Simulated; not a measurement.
Results of a calculation; reference values are marked as such.
Q: Neutral roentgenium: order these configurations by energy. Level of theory: Dirac Kohn-Sham, BLYP, spin-unpolarised, spherical densities, finite nucleus; Fermi nuclear charge, rms radius of each element as measured or else 0.836 A^(1/3) + 0.57 fm (a radial shooting solver on a logarithmic mesh with Libxc functionals). Sub-shells are occupied by j as written (lower j first in brackets). [Rn] 5f14 6d(3/2: 3, 5/2: 6) 7s1 7p(1/2: 1, 3/2: 0); [Rn] 5f14 6d(3/2: 3, 5/2: 6) 7s2; [Rn] 5f14 6d(3/2: 4, 5/2: 4) 7s2 7p(1/2: 1, 3/2: 0); [Rn] 5f14 6d(3/2: 4, 5/2: 5) 7s1 7p(1/2: 1, 3/2: 0); [Rn] 5f14 6d(3/2: 4, 5/2: 5) 7s2; [Rn] 5f14 6d10 7s1.

A: From the lowest, in eV above it: [Rn] 5f14 6d(3/2: 4, 5/2: 5) 7s2 0.000; [Rn] 5f14 6d10 7s1 2.819; [Rn] 5f14 6d(3/2: 3, 5/2: 6) 7s2 2.838; [Rn] 5f14 6d(3/2: 4, 5/2: 4) 7s2 7p(1/2: 1, 3/2: 0) 4.073; [Rn] 5f14 6d(3/2: 4, 5/2: 5) 7s1 7p(1/2: 1, 3/2: 0) 6.289; [Rn] 5f14 6d(3/2: 3, 5/2: 6) 7s1 7p(1/2: 1, 3/2: 0) 9.177.

Timing: 6 timed runs behind this took 0.29 to 4.6 s of wall time each (median 0.31 s), on one thread (processor not recorded).
